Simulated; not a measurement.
Species: Dy I. Configuration: [Xe] 4f10 6s2. Calculated with a radial shooting solver on a logarithmic mesh with Libxc functionals: scalar-relativistic Kohn-Sham, LDA (Slater exchange, VWN5 correlation), spin-unpolarised, spherical densities, finite nucleus; Fermi nuclear charge, rms radius 5.2218 fm.

Local quantities along the radius. ELF = 1/(1 + alpha^2) is the electron localisation function; alpha = (tau - tau_W)/tau_unif compares the Pauli kinetic energy density with that of the uniform gas; -r V(r) is the screened charge that the Kohn-Sham potential presents (atomic units); s = |grad rho|/(2 (3 pi^2)^(1/3) rho^(4/3)) is the reduced gradient. tau is taken from the large components.

r (bohr),ELF,alpha,-r V(r),s
0.001036,0.999,0.02394,65.61,0.8340
0.001206,0.999,0.02436,65.54,0.7749
0.001416,0.999,0.02502,65.46,0.7222
0.001648,0.999,0.02591,65.37,0.6802
0.001918,0.999,0.02709,65.27,0.6453
0.002251,0.999,0.02874,65.14,0.6155
0.002621,0.999,0.03080,64.99,0.5933
0.003076,0.999,0.03364,64.82,0.5757
0.003581,0.999,0.03719,64.62,0.5643
0.004168,0.998,0.04187,64.39,0.5577
0.004892,0.998,0.04849,64.12,0.5562
0.005695,0.997,0.05710,63.81,0.5597
0.006683,0.995,0.06977,63.45,0.5689
0.00778,0.992,0.08702,63.04,0.5830
0.009057,0.988,0.1122,62.58,0.6025
0.01063,0.977,0.1523,62.02,0.6286
0.01237,0.957,0.2117,61.42,0.6579
0.01452,0.912,0.3113,60.70,0.6902
0.0169,0.824,0.4616,59.93,0.7157
0.01968,0.678,0.6885,59.06,0.7235
0.02309,0.496,1.009,58.04,0.6919
0.02688,0.369,1.308,56.95,0.6072
0.03155,0.328,1.432,55.66,0.4728
0.03673,0.379,1.279,54.31,0.3526
0.04276,0.503,0.9945,52.83,0.2879
0.05018,0.646,0.7405,51.10,0.2883
0.05841,0.729,0.6104,49.31,0.3337
0.06855,0.737,0.5971,47.27,0.4043
0.0798,0.659,0.7190,45.18,0.4686
0.0929,0.501,0.9984,42.94,0.4912
0.109,0.359,1.338,40.45,0.4182
0.1269,0.360,1.335,37.95,0.2864
0.1478,0.498,1.004,35.36,0.2161
0.1734,0.670,0.7025,32.55,0.2555
0.2019,0.739,0.5944,29.85,0.3611
0.2369,0.675,0.6934,26.99,0.5024
0.2758,0.441,1.125,24.29,0.5910
0.321,0.243,1.766,21.61,0.4697
0.3767,0.312,1.484,18.83,0.2102
0.4386,0.565,0.8766,16.25,0.1731
0.5147,0.710,0.6398,13.65,0.2813
0.5992,0.696,0.6607,11.40,0.4153
0.6975,0.576,0.8588,9.411,0.5402
0.8186,0.400,1.225,7.625,0.6074
0.9529,0.324,1.443,6.200,0.5694
1.118,0.392,1.245,4.957,0.5137
1.302,0.519,0.9634,3.987,0.5529
1.516,0.579,0.8532,3.197,0.6832
1.779,0.513,0.9746,2.532,0.8897
2.07,0.337,1.404,2.031,1.112
2.43,0.163,2.270,1.617,1.247
2.829,0.115,2.774,1.323,1.146
3.293,0.195,2.031,1.114,0.9811
3.864,0.504,0.9913,0.9524,1.020
4.499,0.816,0.4742,0.8271,1.282
5.279,0.937,0.2600,0.7066,1.785
6.146,0.964,0.1942,0.5938,2.579
7.155,0.963,0.1956,0.4793,3.930
8.396,0.934,0.2660,0.3594,6.558
9.775,0.823,0.4645,0.2529,11.51
11.47,0.450,1.105,0.1580,22.83
13.35,0.083,3.329,0.09034,48.41

On this mesh the ELF has minima near r = 0.032, 0.11, 0.32, 0.95, 2.8 bohr, which separate the shells, and maxima near 0.069 (0.74), 0.20 (0.74), 0.51 (0.71), 1.5 (0.58), 6.1 (0.96).

The run behind this took 0.14 s of wall time on one thread of Arm Neoverse V2. The host was shared with other jobs, which can slow a run.
